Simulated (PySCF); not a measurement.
C4H10GeO.
Atom-mapped SMILES: `[CH3:1][CH2:2]/[CH:3]=[CH:4]/[O:5][GeH3:6]` (hydrogens: H7, H8, H9 on C1; H10, H11 on C2; H12 on C3; H13 on C4; H14, H15, H16 on Ge6)

Geometry (GFN2-xTB, Å), atoms numbered from 1 in this order:
```xyz
16
C4H10GeO angstrom
C     -2.5135   -0.1286   -0.3739
C     -1.5168    0.8349    0.2563
C     -0.0864    0.3944    0.1897
C      0.3739   -0.7066   -0.3802
O      1.6750   -1.0926   -0.4389
Ge     3.0764   -0.2866    0.2483
H     -2.4694   -1.0989    0.1138
H     -3.5230    0.2621   -0.2684
H     -2.3055   -0.2591   -1.4327
H     -1.7801    0.9878    1.3082
H     -1.5999    1.8111   -0.2333
H      0.6280    1.0642    0.6613
H     -0.2665   -1.4277   -0.8715
H      3.2141    1.0961   -0.3222
H      2.9438   -0.2253    1.7433
H      4.1424   -1.2164   -0.2113
```

The closed-shell ground state was solved at several levels (PySCF, density fitting, gas phase). Relativistic effects, spin–orbit coupling among them, are left out although an element past zinc is present.

| level | basis functions | total energy (Eh) | HOMO (eV) | LUMO (eV) | gap (eV) | dipole (D) |
| --- | --- | --- | --- | --- | --- | --- |
| PBE0/pcSseg-1 | 176 | -2309.8632 | -6.38 | 0.55 | 6.93 | 1.07 |
| B3LYP/pcJ-1 (pcSseg-1 on Ge) | 276 | -2310.5027 | -6.15 | 0.33 | 6.48 | 1.06 |

Task: What might CAM-B3LYP/def2-SVPD (221 basis functions) give for the same quantities?

Result: Total energy -2310.2306 Eh, HOMO -7.72 eV, LUMO 0.93 eV, gap 8.65 eV, dipole 1.13 D.

Task: Over all these levels, which gives the widest orbital gap and which the narrowest?

Result: CAM-B3LYP/def2-SVPD (range-separated hybrid) has the widest, 8.65 eV, and B3LYP/pcJ-1 (pcSseg-1 on Ge) (global hybrid, 20 % exact exchange) the narrowest, 6.48 eV. Functional and basis both differ between the two, so the spread mixes both effects.

Task: How far do the dipole and the HOMO energy spread over the levels?

Result: The dipole runs from 1.06 to 1.13 D (mean 1.09 D) and the HOMO from -7.72 to -6.15 eV.

One conformer stands for the species.

Cost: 3 timed runs behind this (inputs of 16 atoms) took 40 s to 2 min of wall time each, on one thread of Arm Neoverse N1 or Intel Xeon at 2.7 GHz. Of these: PBE0/pcSseg-1 NMR shielding, 40 s; TDDFT CAM-B3LYP/def2-SVPD, 94 s. This isn't a like-for-like benchmark. The hosts were shared with other jobs, which can slow a run.
